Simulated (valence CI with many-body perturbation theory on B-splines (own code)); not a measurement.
Run record, Ts XV

Calculated by valence CI with perturbative core correlation (CI+MBPT): three valence electrons over a frozen Dirac-Fock core [Rn] 5f14, radial functions for each j: 9 s, 9 p, 10 d, 8 f, 5 g, 3 h, 1 i, with the one-electron correlation potential Σ1 (screened to all orders), the two-electron term Σ2, the three-electron term Σ3, Breit, model QED; selected single and double excitations, second order for the rest (own B-spline code, finite nucleus).

Command, and the settings that its task file holds:

```sh
python run_cv.py task.json out
```

```
atom Ts  Z=117  mass_number=294  rms_radius_fm=6.1289
core [Rn] 5f14
valence 6d3
avg = 1
basis = L
breit = 1
cap = 40000
capref = 1200
cscale = 1
de = 0.0
dress = 0
eps = 2e-08
h = 0.27
hh = 1
l2 = 3
lcore = 6
maxit = 60
n2 = 5
natural = 1
nlev = 60
nno = [6, 6, 7, 6, 4, 3, 1]
nroot = 26
nsp = [3, 3, 3, 2, 1, 0, 0]
pt2 = 1
qed = 1
rpa = 1
s1 = 1
s2 = 1
s3 = 1
screen = 1
tol = 2e-05
```

It took 3.4 min on 1 thread of Arm Neoverse N1 (shared host).

Log. The first blocks belong to the next ion, which gives the ionisation energy. Fields: 2J, parity (1 odd), roots, reference size, generating configurations, candidates as configurations/state functions, variational space P, stored matrix elements, Davidson steps; e2 is the range of second-order energies in hartree. The first line gives the box (bohr), its intervals, the orbitals and the steps of their self-consistent field. Window is the range of levels sought, series limit the energy at which the first omitted orbital would enter, core excitation an estimate of the first excitation out of the core, left out the lowest levels not solved, and shifts from estimates the range by which levels moved from their first estimate, all in cm⁻¹.

```
rmax 12.0 intervals 61 orbitals 81 references ['6d3', '6d2 7s', '6d 7s2', '6d2 7p', '6d2 6f'] scf 5 t 3.5
2J=4 par=0 roots 2 ref 45 generators 3 cand 1139/1139 P 732/732 nnz 0 it 0
2J=4 par=0 roots 2 ref 45 generators 10 cand 452/452 P 938/938 nnz 0 it 0
   second order: generators 15 cand 246/246 e2 -0.00000 -0.00000
2J=0 par=0 roots 2 ref 17 generators 4 cand 344/344 P 320/320 nnz 0 it 0
2J=0 par=0 roots 2 ref 17 generators 10 cand 41/41 P 338/338 nnz 0 it 0
   second order: generators 21 cand 23/23 e2 -0.00000 -0.00000
reference levels 705, estimated 49, window 400889 1/cm; series limit 1136168, core excitation 501111
2J=3 par=0 roots 9 ref 68 generators 11 cand 5805/14056 P 2881/6683 nnz 8.9e+06 it 4
2J=3 par=0 roots 9 ref 68 generators 32 cand 8990/21610 P 3897/9115 nnz 1.4e+07 it 5
   second order: generators 61 cand 16433/39819 e2 -0.00003 -0.00001
2J=5 par=0 roots 9 ref 81 generators 8 cand 5152/14308 P 2861/7859 nnz 1.3e+07 it 4
2J=5 par=0 roots 9 ref 81 generators 33 cand 11229/32782 P 3941/10742 nnz 2e+07 it 5
   second order: generators 58 cand 16052/48010 e2 -0.00003 -0.00001
2J=7 par=0 roots 6 ref 74 generators 5 cand 5065/14964 P 2636/7426 nnz 1.2e+07 it 5
2J=7 par=0 roots 6 ref 74 generators 23 cand 11374/35580 P 3606/10260 nnz 1.9e+07 it 7
   second order: generators 46 cand 15117/47784 e2 -0.00003 -0.00001
2J=1 par=0 roots 5 ref 38 generators 6 cand 3054/4862 P 2406/3809 nnz 2.9e+06 it 4
2J=1 par=0 roots 5 ref 38 generators 23 cand 8413/13525 P 3416/5375 nnz 4.5e+06 it 5
   second order: generators 52 cand 12638/20288 e2 -0.00002 -0.00001
2J=9 par=0 roots 5 ref 61 generators 5 cand 2996/7923 P 2477/6588 nnz 9.6e+06 it 4
2J=9 par=0 roots 5 ref 61 generators 19 cand 9420/29658 P 3344/8953 nnz 1.6e+07 it 5
   second order: generators 38 cand 12920/40000 e2 -0.00003 -0.00001
2J=11 par=0 roots 1 ref 38 generators 1 cand 1746/4672 P 1122/3238 nnz 3.3e+06 it 4
2J=11 par=0 roots 1 ref 38 generators 5 cand 7719/23824 P 1631/4761 nnz 6e+06 it 5
   second order: generators 12 cand 9251/28435 e2 -0.00003 -0.00003
2J=5 par=1 roots 1 ref 69 generators 4 cand 6240/16169 P 1413/3470 nnz 2.6e+06 it 3
2J=5 par=1 roots 1 ref 69 generators 11 cand 9848/25822 P 1936/4754 nnz 4.7e+06 it 4
   second order: generators 18 cand 13212/36655 e2 -0.00003 -0.00003
2J=3 par=1 roots 1 ref 63 generators 4 cand 5526/12510 P 1616/3443 nnz 2.5e+06 it 3
2J=3 par=1 roots 1 ref 63 generators 14 cand 10289/24664 P 2188/4704 nnz 4.3e+06 it 5
   second order: generators 19 cand 12994/30667 e2 -0.00003 -0.00003
left out: unestimated 579186, estimated 454535, shifts from estimates -36 to 19
operators 17.9
```

The Davidson iterations converged.

No measured levels were compared; by estimate terms of the open shell hold to 2 to 4 % of their energy, and close levels can change places. Core correlation moves these levels by up to 12000 cm⁻¹, and in measured spectra 5 to 20 % of such shifts remained as error; rates that hang on mixing are uncertain with them. The list stops below the first excitations out of the core. The start configuration was taken from a lighter ion of the sequence.

| Property | Result |
| --- | --- |
| Valence energy | -29.69202 hartree |
| Ionisation energy | 248.79 eV |
| Reference configurations for the orbitals | 6d3, 6d2 7s, 6d 7s2, 6d2 7p, 6d2 6f |
| Radial orbitals | 81 |
| Box radius | 12.02 bohr |
| Largest variational space | 10742 |
| Lowest levels | (6d3/2^3) J=3/2 0.0, (6d3/2^2 6d5/2) J=5/2 [a] 59249, (6d3/2^2 6d5/2) J=3/2 65687, (6d3/2^2 6d5/2) J=7/2 71335, (6d3/2^2 6d5/2) J=1/2 71562, (6d3/2^2 6d5/2) J=9/2 72103, (6d3/2^2 6d5/2) J=5/2 [b] 97663, (6d3/2 6d5/2^2) J=7/2 [a] 129370, (6d3/2 6d5/2^2) J=9/2 135030, (6d3/2 6d5/2^2) J=3/2 [a] 139580, (6d3/2 6d5/2^2) J=1/2 141630, (6d3/2 6d5/2^2) J=5/2 [a] 144880, (6d3/2 6d5/2^2) J=11/2 146320, (6d3/2 6d5/2^2) J=5/2 [b] 154060 cm⁻¹ |

Levels are named by their leading jj configuration (3d3/2^4 stands for four electrons in 3d with j = 3/2), which in mixed levels can hold well under half, so a name can repeat and another be missing. Letters in brackets count levels of one name in rising energy.
